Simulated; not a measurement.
Mg2+, 10 electrons, occupied as [He] 2s1 2p6 3p1 (not the ground configuration).

All-electron calculation, scalar-relativistic Kohn-Sham, TASK exchange with Perdew-Wang LDA correlation, spin-polarised, spherical densities, finite nucleus; open shells are filled with parallel spins first; meta-GGA in the generalised Kohn-Sham scheme; Fermi nuclear charge, rms radius 3.057 fm. Program: a radial shooting solver on a logarithmic mesh with Libxc functionals.

Energy parts (eV):
part                      energy
total                  -5332.841
kinetic                 5334.367
electron-nucleus      -12465.898
Hartree                 2210.108
exchange-correlation    -411.419

Orbitals (lengths in bohr, moments of r in powers of bohr; <r^-3> diverges for s and p1/2; r(90%) holds 90 % of the orbital's charge):
\begin{tabular}{lrrrrrr}
orbital & occ. & eigenvalue (eV) & <r^2> & <r> & r(90%) & <r^-3> \\ \hline
1s up & 1 & -1315.173 & 0.02311 & 0.1309 & 0.234 & - \\
1s down & 1 & -1313.166 & 0.02314 & 0.1310 & 0.234 & - \\
2s up & 1 & -122.7612 & 0.5364 & 0.6706 & 1.06 & - \\
2p up & 3 & -87.8948 & 0.5155 & 0.6407 & 1.07 & 28.13 \\
2p down & 3 & -84.8621 & 0.5274 & 0.6475 & 1.09 & 27.87 \\
3p up & 1 & -17.5053 & 8.440 & 2.728 & 4.01 & 1.862 \\
\end{tabular}

The highest occupied level is 3p up at -17.505 eV. The electron density at the nucleus is 1125 e/bohr^3 (large components only).

Empty levels of this run are not shown, since the potential may be unsettled where no density lies.

Run time: the calculation behind this needed 0.65 s of wall time on one thread (processor not recorded).
